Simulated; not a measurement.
Po II, 83 electrons, occupied as [Xe] 4f14 5d9 6s2 6p3 7s1 (not the ground configuration). All-electron calculation, scalar-relativistic Kohn-Sham, PBE, spin-polarised, spherical densities, point nucleus; open shells are filled with parallel spins first (spin-orbit coupling, left out, can overturn this in heavy ions). Program: a radial shooting solver on a logarithmic mesh with Libxc functionals.

Normalised radial functions P(r) = r R(r), r in bohr:

r          6p down
0.0009641   0.0011
0.001571    0.0025
0.002538    0.0054
0.004102    0.0115
0.006629    0.0240
0.0108      0.0476
0.01745     0.0834
0.0282      0.1170
0.04595     0.0962
0.07425    -0.0363
0.12       -0.1669
0.1939      0.0071
0.3159      0.2386
0.5105     -0.1350
0.8251     -0.3317
1.344       0.3456
2.172       0.7409
3.51        0.4070
5.673       0.0695
9.242       0.0023
14.94       0.0000

6p down (empty): eigenvalue -15.420 eV, 4 radial nodes at r = 0.0671, 0.192, 0.453, 1.09 bohr, <r> = 2.44 bohr, 90 % of the charge inside 3.57 bohr.

Cost: the calculation behind this took 0.48 s on one thread (processor not recorded).
